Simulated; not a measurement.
Values are calculated unless marked as measured or tabulated.
Lr82+, 21 electrons, occupied as [Ar] 3d3. Code: a radial shooting solver on a logarithmic mesh with Libxc functionals. Model: Dirac Kohn-Sham, LB94 model potential, spin-unpolarised, spherical densities, finite nucleus; open shells fill j = l - 1/2 first; Fermi nuclear charge, rms radius 5.95 fm (estimated from 0.836 A^(1/3) + 0.57 fm). Some entries of the table are withheld. Estimate them.

| orbital | occ. | eigenvalue (hartree) | <r> (bohr) | r(max) (bohr) |
|---|---|---|---|---|
| 1s1/2 | 2 | -5917.213 | 0.01142 | 0.006488 |
| 2s1/2 | 2 | (1) | 0.04672 | (2) |
| 2p1/2 | 2 | -1336.656 | 0.03704 | 0.02756 |
| 2p3/2 | 4 | -1081.200 | 0.04869 | 0.03801 |
| 3s1/2 | 2 | -525.1404 | 0.1184 | 0.1123 |
| 3p1/2 | 2 | (3) | 0.1097 | 0.1026 |
| 3p3/2 | 4 | (4) | 0.1281 | 0.1215 |
| 3d3/2 | 3 | -428.9378 | 0.1086 | 0.09130 |
| 3d5/2 | 0 | -415.6783 | 0.1139 | 0.09613 |

Answer. 
(1) 2s1/2 eigenvalue (hartree): -1366.855
(2) 2s1/2 r(max) (bohr): 0.04031
(3) 3p1/2 eigenvalue (hartree): -512.7793
(4) 3p3/2 eigenvalue (hartree): -445.8606

The calculation behind this took 0.09 s (wall time) on one thread (processor not recorded).
